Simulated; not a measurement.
Consider the cleavage of the Si–Ge bond: `CO[SiH2][GeH3]` + `[SH][GeH3]` → `CO[SiH2][S][GeH3]` + GeH₄.

Calculated with an electronic-structure code (gas phase, PBE0-D4/def2-TZVP geometries, no zero-point term in ΔE). CBS: MP2 limit from def2 TZ/QZ plus the TZ coupled-cluster correction, frozen cores. Functionals use def2-TZVPP. For Ge outer-core shells are correlated without core-valence functions, which leaves a few kJ/mol of doubt a bond. Scalar relativity is left out up to krypton. Each species was taken in one conformer, which may not be the lowest.

CCSD(T)/CBS gives -15.3 kcal/mol.

Problem. Another level gave -15.2 kcal/mol. Which?
A. ωB97X-V/def2-TZVPP
B. PBE0/def2-TZVPP
C. SCS-MP2/def2-TZVPP
D. PBE/def2-TZVPP

Solution. A. ωB97X-V -15.2, PBE0 -13.4, SCS-MP2/def2-TZVPP -16.4, PBE -12.3 kcal/mol.

Largest T1 diagnostic among the species: 0.012.

From PBE to PBE0 (25 % exact exchange), in def2-TZVPP and without D4, ΔE moves by −1.1 kcal/mol. The D4 term adds −1.7 kcal/mol with B3LYP and −0.9 kcal/mol with PBE0; it sums over pairs of atoms, weighted by their polarisabilities, and B3LYP, whose exchange is more repulsive, gets the larger term.

B3LYP here is the variant with VWN-RPA as its local correlation; programs differ in this.

CCSD(T)/CBS has its own doubt, a few kJ/mol and more with outer-core shells, so smaller differences from it don't rank the levels.

Wall times of runs on species here (5 to 13 atoms): PBE0-D4/def2-TZVPP single point (4 runs), 0.7 to 3.7 s each on 2 to 4 threads, plus one NVIDIA H100 GPU for one of the runs; PBE0-D4/def2-TZVP vibrational analysis (3 runs), 17 s to 2.8 min each on 2 to 4 threads. They ran on AMD EPYC 7R13 or Arm Neoverse V1 (where recorded). Some hosts and some GPUs were shared with other jobs. The program was a development build.
